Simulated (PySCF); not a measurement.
Several species in one continuum solvent.

Computed with PySCF at wB97X-D/pcSseg-2, non-relativistic, each on one gas-phase PBE0-D3(BJ)/def2-TZVP geometry that isn't relaxed in the solvent. The solvent is an IEF-PCM continuum (cavity from Bondi-type radii × 1.2). The model holds no explicit solvent molecules, cavitation or dispersion.

**Question.** Order them by E(solvent) − E(gas) in chloroform (ε = 4.711), most negative first (kcal/mol).
A. `[CH3:1]/[CH:2]=[CH:3]/[C:4]([CH3:5])=[O:6]` with C2–C3–C4–C5 -179°
B. `[CH2:1]=[CH:2][C:3](=[O:4])[CH2:5][CH3:6]` with C1–C2–C3–O4 -3°, C2–C3–C5–C6 180°
C. `[SH:1][SiH:2]([Cl:3])[Cl:4]` with H–S1–Si2–Cl3 179° (Cl2HSi(SH))
D. `[O:1]=[V:2]([O-:3])([OH:4])[OH:5]` (charge -1 and singlet state) with O1–V2–O4–H -141°, O1–V2–O5–H -17°

**Answer.** D (-49.0), A (-4.3), B (-3.8), C (-2.0).

```
                 SMILES  charge  ΔE (kcal/mol)  polarisation term (kcal/mol)  HOMO shift (eV)  dipole gas (D)  dipole solvent (D)  atoms
[O]=[V]([O-])([OH])[OH]      -1          -49.0                         -49.8            -3.86               –                   –      7
           C/C=C/C(C)=O       0           -4.3                          -5.0            -0.17            3.14                3.90     14
             C=CC(=O)CC       0           -3.8                          -4.5            -0.11            2.73                3.48     14
           S[SiH](Cl)Cl       0           -2.0                          -2.3            +0.15            1.70                2.14      6
```

The ion comes first with 49.0 kcal/mol, the neutral species gain 4.3 at most. The polarisation term is half the interaction of the solute with the induced surface charges. No dipole is given for ions, as it depends on the origin.

The pairwise dispersion term of wB97X-D wasn't added to the energies; at a given geometry it leaves orbitals and properties as they are.

Timing: 8 timed runs behind this (wB97X-D/pcSseg-2 NMR shielding; inputs of 6 to 14 atoms) needed 30 to 64 s of wall time each (median 53 s), on one thread of various Arm Neoverse processors. The hosts were shared with other jobs, which can slow a run.
